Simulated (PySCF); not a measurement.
Ranking problems on computed properties.

Each SMILES stands for a single optimised conformer of the isolated species, non-relativistic unless stated. Electronic properties by PySCF.

The conformers computed, where there is a choice (atom-mapped SMILES and torsion angles):
- `[H]/[P:6]=[C:4](/[N:2]([CH3:1])[CH3:3])[F:5]`: C1–N2–C4–F5 176°
- `[F:1][CH2:2][O:3][C@@H:4]1[CH2:5][CH2:6][C@@H:7]1[Cl:8]`: F1–C2–O3–C4 69°, C2–O3–C4–C5 -179°
- `[O:1]=[CH:2][O:3][C@@H:4]1[O:5][CH2:6][C@@H:7]1[CH:8]=[O:9]`: O1–C2–O3–C4 -5°, C2–O3–C4–O5 -112°, C6–C7–C8–O9 17°
- `[CH3:1][CH2:2][O:3][Si@H:4]([F:5])[SiH3:6]`: C1–C2–O3–Si4 -173°, C2–O3–Si4–F5 -53°
- `[CH:1]#[C:2][c:3]1[p:4][cH:5][s:6][c:7]1[CH:8]=[CH2:9]`: S6–C7–C8–C9 0°

The conformers of `F[C@@H]1COC[C@@H](Cl)C1` aren't listed.

Question: Rank by electronic spatial extent ⟨r²⟩ about the centre of nuclear charge, lowest first (CAM-B3LYP/def2-SVPD at GFN2-xTB geometries).
A. `FCO[C@@H]1CC[C@@H]1Cl`
B. `C[C@@H]1COC(=O)C(=O)O1`
C. `C=C=O`
D. `[H]/P=C(\F)N(C)C`

Answer: C (143 bohr²), D (761 bohr²), B (1102 bohr²), A (1221 bohr²).

Q: By how much do the two ends of that ranking differ?

A: By 1078 bohr², between `FCO[C@@H]1CC[C@@H]1Cl` and `C=C=O`.

Question: Rank by HOMO–LUMO gap, lowest first (PBE0/def2-SVPD at GFN2-xTB geometries).
A. `O=CO[C@@H]1OC[C@@H]1C=O`
B. `C1CSCS1`
C. `C(c1ccc(s1)C#N)#CC`
D. `F[C@@H]1COC[C@@H](Cl)C1`
E. `CCO[Si@H](F)[SiH3]`

Answer: C (4.72 eV), B (6.34 eV), A (6.73 eV), E (7.92 eV), D (8.08 eV).

Q: By how much do the two ends of that ranking differ?

A: By 3.36 eV, between `F[C@@H]1COC[C@@H](Cl)C1` and `CC#Cc1ccc(C#N)s1`.

Question: Rank by lowest singlet excitation, lowest first (TDDFT PBE0/def2-SVPD at GFN2-xTB geometries).
A. `CCO[Si@H](F)[SiH3]`
B. `O=CO[C@@H]1OC[C@@H]1C=O`
C. `CC#Cc1ccc(C#N)s1`
D. `F[C@@H]1COC[C@@H](Cl)C1`
E. `C1CSCS1`

Answer: C (4.24 eV), B (4.35 eV), E (4.85 eV), A (6.69 eV), D (6.86 eV).

Q: By how much do the two ends of that ranking differ?

A: By 2.62 eV, between `F[C@@H]1COC[C@@H](Cl)C1` and `CC#Cc1ccc(C#N)s1`.

Question: Rank by smallest rotational constant, highest first (GFN2-xTB).
A. `C1CSCS1`
B. `CC#Cc1ccc(C#N)s1`
C. `[H]/P=C(\F)N(C)C`
D. `C#Cc1pcsc1C=C`
E. `FCO[C@@H]1CC[C@@H]1Cl`
F. `C[C@@H]1COC(=O)C(=O)O1`
G. `C=C=O`

Answer: G (10.097 GHz), A (2.104 GHz), C (1.554 GHz), F (1.051 GHz), E (0.938 GHz), D (0.695 GHz), B (0.477 GHz).

Q: Give the two extremes of that set in cm⁻¹.

A: `CC#Cc1ccc(C#N)s1`: 0.0159 cm⁻¹; `C=C=O`: 0.3368 cm⁻¹.

Question: Rank by lowest triplet excitation (Tamm–Dancoff), lowest first (TDA PBE0/def2-SVPD at GFN2-xTB geometries).
A. `O=CO[C@@H]1OC[C@@H]1C=O`
B. `C1CSCS1`
C. `CCO[Si@H](F)[SiH3]`
D. `F[C@@H]1COC[C@@H](Cl)C1`
E. `CC#Cc1ccc(C#N)s1`

Answer: E (2.70 eV), A (3.69 eV), B (4.43 eV), C (5.85 eV), D (6.47 eV).

Question: Rank by HOMO energy, highest first (PBE0/def2-SVPD at GFN2-xTB geometries).
A. `O=CO[C@@H]1OC[C@@H]1C=O`
B. `CCO[Si@H](F)[SiH3]`
C. `F[C@@H]1COC[C@@H](Cl)C1`
D. `C1CSCS1`
E. `N#Cc1sc(cc1)C#CC`

Answer: D (-6.53 eV), E (-6.86 eV), C (-7.87 eV), A (-8.02 eV), B (-8.28 eV).

Time and hardware: 10 timed runs behind this (inputs of 5 to 16 atoms) took 4 s to 3 min of wall time each (median 58 s), on one thread of various Arm Neoverse and Intel Xeon processors (where recorded). Of these: TDDFT PBE0/def2-SVPD (5 runs, 11 to 16 atoms), 13 to 81 s each; TDDFT CAM-B3LYP/def2-SVPD (4 runs, 5 to 16 atoms), 4 s to 3 min each. Each time covers all that its run computed. Some hosts were shared with other jobs.
